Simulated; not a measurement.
Reaction (substitution at a C–O bond): `CC(C)[O][Ti]([OH])([OH])[OH]` + `[OH][Hf]([OH])([OH])[F]` → `CC(C)[O][Hf]([OH])([OH])[F]` + `[OH][Ti]([OH])([OH])[OH]`

Isolated molecules relaxed with PBE0-D4/def2-TZVP; ΔE leaves out vibrations. CBS: MP2 limit from def2 TZ/QZ plus the TZ coupled-cluster correction, frozen cores. DFT in def2-TZVPP. def2 core potentials past Kr. For Hf, Ti outer-core shells are correlated without core-valence functions, which leaves a few kJ/mol of doubt a bond. Scalar relativity is left out up to krypton. Each species was taken in one conformer, which may not be the lowest.

```tsv
level	ΔE (kcal/mol)
PBE0-D4	1.0
r2SCAN0-D4	1.0
BHLYP-D4	1.0
PBE-QIDH	0.8
r2SCAN0	0.7
CCSD/def2-SVP	2.0
CCSD(T)/def2-SVP	2.6
MP2/CBS(def2)	1.8
```

What does CCSD(T)/CBS give? (An estimate is asked.)

Computed: +1.7 kcal/mol. The listed levels differ from it by -0.7, -0.7, -0.7, -0.9, -1.0, 0.3, 0.9, 0.1 kcal/mol.

Largest T1 diagnostic among the species: 0.024, so the coupled-cluster value is less sure than usual.

At CCSD(T), def2-SVP lies +0.8 kcal/mol from the extrapolated value and def2-TZVPP −0.7 kcal/mol. Leaving LDA and LC-ωPBE aside and taking each functional with its dispersion term where it has one, the values, not all of them listed here, spread over 0.9 kcal/mol, from B2PLYP to revPBE-D4. LDA lies +0.8 kcal/mol from PBE without D4.

CCSD(T)/CBS has its own doubt, a few kJ/mol and more with outer-core shells, so smaller differences from it don't rank the levels.

Wall times of runs on species here (8 to 18 atoms): revPBE-D4/def2-TZVPP single point (4 runs), 1.5 to 7 s each on 3 to 4 threads, plus one NVIDIA H100 GPU for 2 of the runs; PBE0-D4/def2-TZVP vibrational analysis (2 runs), 70 s to 2.1 min each on 4 threads. They ran on AMD EPYC 7R13 or Arm Neoverse V2 (where recorded). Some hosts and some GPUs were shared with other jobs. The program was a development build.
